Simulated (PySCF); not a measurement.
A series of related molecules.

All values: wB97X-D/def2-SVPD (PySCF) at PBE0-D3(BJ)/def2-SVP geometries, gas phase, one conformer each. Core orbitals are frozen in the response; Δα² is half the sum of the squared differences of the principal polarisabilities.

Question: Rank by dipole moment, highest first.
A. `[cH:1]1[cH:2][cH:3][n:4]([C@H:5]2[CH2:6][O:7][SiH2:8][CH2:9]2)[cH:10]1` with C3–N4–C5–C6 116°, N4–C5–C6–O7 168°, C5–C6–O7–Si8 -27°, C6–O7–Si8–C9 5°, O7–Si8–C9–C5 18°
B. `[SH:1][C@@H:2]1[CH2:3][O:4][SiH2:5][CH2:6]1` with H–S1–C2–C3 43°, S1–C2–C3–O4 -78°, C2–C3–O4–Si5 -31°, C3–O4–Si5–C6 7°, O4–Si5–C6–C2 18°
C. `[CH2:1]=[CH:2][C@@H:3]1[CH2:4][O:5][SiH2:6][CH2:7]1` with C1–C2–C3–C4 -117°, C2–C3–C4–O5 -166°, C3–C4–O5–Si6 26°, C4–O5–Si6–C7 -3°, O5–Si6–C7–C3 -20°
D. `[F:1][B:2]([F:3])[C@H:4]1[CH2:5][O:6][SiH2:7][CH2:8]1` with F1–B2–C4–C5 150°, B2–C4–C5–O6 161°, C4–C5–O6–Si7 -27°, C5–O6–Si7–C8 4°, O6–Si7–C8–C4 18°
E. `[OH:1][B:2]([OH:3])[C@H:4]1[CH2:5][O:6][SiH2:7][CH2:8]1` with H–O1–B2–O3 1°, O1–B2–O3–H -1°, O1–B2–C4–C5 -40°, B2–C4–C5–O6 164°, C4–C5–O6–Si7 -26°, C5–O6–Si7–C8 3°, O6–Si7–C8–C4 20°
F. `[CH3:1][CH2:2][O:3][C@@H:4]1[CH2:5][O:6][SiH2:7][CH2:8]1` with C1–C2–O3–C4 175°, C2–O3–C4–C5 -168°, O3–C4–C5–O6 -165°, C4–C5–O6–Si7 26°, C5–O6–Si7–C8 -4°, O6–Si7–C8–C4 -18°

Answer: E (4.28 D), F (2.32 D), B (1.93 D), C (1.64 D), A (1.35 D), D (1.01 D).

Question: Rank by mean static polarisability, highest first.
A. `[C@H]1(CO[SiH2]C1)OCC`
B. `FB(F)[C@H]1CO[SiH2]C1`
C. `C=C[C@@H]1CO[SiH2]C1`
D. `B(O)(O)[C@@H]1C[SiH2]OC1`
E. `C1=CN([C@H]2CO[SiH2]C2)C=C1`

Answer: E (16.73 Å³), A (13.65 Å³), C (13.05 Å³), D (12.33 Å³), B (10.98 Å³).

Question: Rank by vertical ionisation energy (ΔSCF), highest first.
A. `C1O[SiH2]C[C@@H]1OCC`
B. `OB(O)[C@H]1CO[SiH2]C1`
C. `S[C@@H]1CO[SiH2]C1`
D. `FB(F)[C@H]1CO[SiH2]C1`
E. `CC(=O)O[C@@H]1CO[SiH2]C1`
F. `C1O[SiH2]C[C@H]1n1cccc1`

Answer: D (10.27 eV), E (10.14 eV), B (9.72 eV), A (9.59 eV), C (9.22 eV), F (8.10 eV).

All values together:

```json
{"SMILES": "OB(O)[C@H]1CO[SiH2]C1", "formula": "C3H9BO3Si", "μ (D)": "4.28", "HOMO (eV)": "-9.47", "LUMO (eV)": "1.04", "α (Å³)": "12.33", "Δα (Å³)": "3.79", "electrons": "70", "α per electron (Å³)": "0.176", "ΔSCF removal energy (eV)": "9.72"}
{"SMILES": "c1ccn([C@H]2CO[SiH2]C2)c1", "formula": "C7H11NOSi", "μ (D)": "1.35", "HOMO (eV)": "-8.01", "LUMO (eV)": "1.83", "α (Å³)": "16.73", "Δα (Å³)": "7.47", "electrons": "82", "α per electron (Å³)": "0.204", "ΔSCF removal energy (eV)": "8.10"}
{"SMILES": "NC[C@@H]1CO[SiH2]C1", "formula": "C4H11NOSi", "μ (D)": "0.98", "HOMO (eV)": "-8.90", "LUMO (eV)": "2.07", "α (Å³)": "12.38", "Δα (Å³)": "3.61", "electrons": "64", "α per electron (Å³)": "0.193", "ΔSCF removal energy (eV)": "9.27"}
{"SMILES": "FB(F)[C@H]1CO[SiH2]C1", "formula": "C3H7BF2OSi", "μ (D)": "1.01", "HOMO (eV)": "-9.98", "LUMO (eV)": "1.58", "α (Å³)": "10.98", "Δα (Å³)": "2.92", "electrons": "70", "α per electron (Å³)": "0.157", "ΔSCF removal energy (eV)": "10.27"}
{"SMILES": "C=C[C@@H]1CO[SiH2]C1", "formula": "C5H10OSi", "μ (D)": "1.64", "HOMO (eV)": "-9.34", "LUMO (eV)": "1.79", "α (Å³)": "13.05", "Δα (Å³)": "5.47", "electrons": "62", "α per electron (Å³)": "0.211", "ΔSCF removal energy (eV)": "9.52"}
{"SMILES": "CC(=O)O[C@@H]1CO[SiH2]C1", "formula": "C5H10O3Si", "μ (D)": "2.24", "HOMO (eV)": "-9.90", "LUMO (eV)": "1.89", "α (Å³)": "13.55", "Δα (Å³)": "3.57", "electrons": "78", "α per electron (Å³)": "0.174", "ΔSCF removal energy (eV)": "10.14"}
{"SMILES": "S[C@@H]1CO[SiH2]C1", "formula": "C3H8OSSi", "μ (D)": "1.93", "HOMO (eV)": "-8.80", "LUMO (eV)": "1.75", "α (Å³)": "12.15", "Δα (Å³)": "2.29", "electrons": "64", "α per electron (Å³)": "0.190", "ΔSCF removal energy (eV)": "9.22"}
{"SMILES": "CCO[C@@H]1CO[SiH2]C1", "formula": "C5H12O2Si", "μ (D)": "2.32", "HOMO (eV)": "-9.44", "LUMO (eV)": "2.00", "α (Å³)": "13.65", "Δα (Å³)": "4.28", "electrons": "72", "α per electron (Å³)": "0.190", "ΔSCF removal energy (eV)": "9.59"}
```

Conformers: `[OH:1][B:2]([OH:3])[C@H:4]1[CH2:5][O:6][SiH2:7][CH2:8]1` with H–O1–B2–O3 1°, O1–B2–O3–H -1°, O1–B2–C4–C5 -40°, B2–C4–C5–O6 164°, C4–C5–O6–Si7 -26°, C5–O6–Si7–C8 3°, O6–Si7–C8–C4 20°; `[cH:1]1[cH:2][cH:3][n:4]([C@H:5]2[CH2:6][O:7][SiH2:8][CH2:9]2)[cH:10]1` with C3–N4–C5–C6 116°, N4–C5–C6–O7 168°, C5–C6–O7–Si8 -27°, C6–O7–Si8–C9 5°, O7–Si8–C9–C5 18°; `[NH2:1][CH2:2][C@@H:3]1[CH2:4][O:5][SiH2:6][CH2:7]1` with H–N1–C2–C3 62° and -57°, N1–C2–C3–C4 -60°, C2–C3–C4–O5 -166°, C3–C4–O5–Si6 25°, C4–O5–Si6–C7 -2°, O5–Si6–C7–C3 -20°; `[F:1][B:2]([F:3])[C@H:4]1[CH2:5][O:6][SiH2:7][CH2:8]1` with F1–B2–C4–C5 150°, B2–C4–C5–O6 161°, C4–C5–O6–Si7 -27°, C5–O6–Si7–C8 4°, O6–Si7–C8–C4 18°; `[CH2:1]=[CH:2][C@@H:3]1[CH2:4][O:5][SiH2:6][CH2:7]1` with C1–C2–C3–C4 -117°, C2–C3–C4–O5 -166°, C3–C4–O5–Si6 26°, C4–O5–Si6–C7 -3°, O5–Si6–C7–C3 -20°; `[CH3:1][C:2](=[O:3])[O:4][C@@H:5]1[CH2:6][O:7][SiH2:8][CH2:9]1` with C1–C2–O4–C5 178°, C2–O4–C5–C6 -80°, O4–C5–C6–O7 -74°, C5–C6–O7–Si8 -21°, C6–O7–Si8–C9 -2°, O7–Si8–C9–C5 23°; `[SH:1][C@@H:2]1[CH2:3][O:4][SiH2:5][CH2:6]1` with H–S1–C2–C3 43°, S1–C2–C3–O4 -78°, C2–C3–O4–Si5 -31°, C3–O4–Si5–C6 7°, O4–Si5–C6–C2 18°; `[CH3:1][CH2:2][O:3][C@@H:4]1[CH2:5][O:6][SiH2:7][CH2:8]1` with C1–C2–O3–C4 175°, C2–O3–C4–C5 -168°, O3–C4–C5–O6 -165°, C4–C5–O6–Si7 26°, C5–O6–Si7–C8 -4°, O6–Si7–C8–C4 -18°.

Q: By how much does the ΔSCF value exceed −ε(HOMO) over the species that have both?

A: By 0.09 to 0.41 eV, 0.25 eV on average, over 8 species.

Timing: 8 timed runs behind this (TDDFT wB97X-D/def2-SVPD; inputs of 14 to 21 atoms) took 68 s to 17 min of wall time each (median 4 min), on one thread of various Arm Neoverse processors. The hosts were shared, so the times are rough.
